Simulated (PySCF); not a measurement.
Zero-point energy (kcal/mol) of eight boron compounds: PBE-D3(BJ) beside B3LYP-D3(BJ), computed with PySCF for isolated molecules in the bases named; differences from unrounded values. The eight are the first of their class met in an unordered collection, after screening for sound electronic states; none was chosen by its value. Each level has its own optimised geometry.

| molecule | basis | B3LYP-D3(BJ) | PBE-D3(BJ) | difference |
|---|---|---|---|---|
| C5H6BN, SMILES C#CC1=CCB1N | def2-SVP | 62.12 | [?] | [?] |
| C₄H₈BN, SMILES CB1C(=C)CN1 | def2-SVP | 73.21 | [?] | [?] |
| prop-2-enoxyboronic acid (C3H7BO3), SMILES C=CCOB(O)O | def2-SVP | 69.32 | [?] | [?] |
| C4H10BN, SMILES C/C=N/B(C)C | def2-SVP | 85.15 | 83.05 | -2.10 |
| C4H5BO2, SMILES OB1OC=CC1=C | def2-SVP | 56.09 | 54.54 | -1.55 |
| C2H4BFO2, SMILES FB(O)C(=O)C | def2-SVP | 43.17 | 41.94 | -1.23 |
| C3H6BNO, SMILES CB(C)OC#N | def2-SVP | 56.42 | 54.93 | -1.49 |
| difluoro(1-fluoroethenyl)borane (C₂H₂BF₃), SMILES FB(C(F)=C)F | def2-SVP | 27.98 | 27.17 | -0.81 |

Problem. Complete the blanks. (An estimate is asked for; the answer gives what the named calculation found.)

Solution. 
- prop-2-enoxyboronic acid (C3H7BO3), SMILES C=CCOB(O)O, PBE-D3(BJ): 67.35
- prop-2-enoxyboronic acid (C3H7BO3), SMILES C=CCOB(O)O, difference: -1.97
- C₄H₈BN, SMILES CB1C(=C)CN1, PBE-D3(BJ): 71.33
- C₄H₈BN, SMILES CB1C(=C)CN1, difference: -1.88
- C5H6BN, SMILES C#CC1=CCB1N, PBE-D3(BJ): 60.40
- C5H6BN, SMILES C#CC1=CCB1N, difference: -1.72

PBE-D3(BJ) lies below B3LYP-D3(BJ) in 8 and above it in 0 of the eight; the mean signed difference is -1.59 and the largest -2.10 kcal/mol.
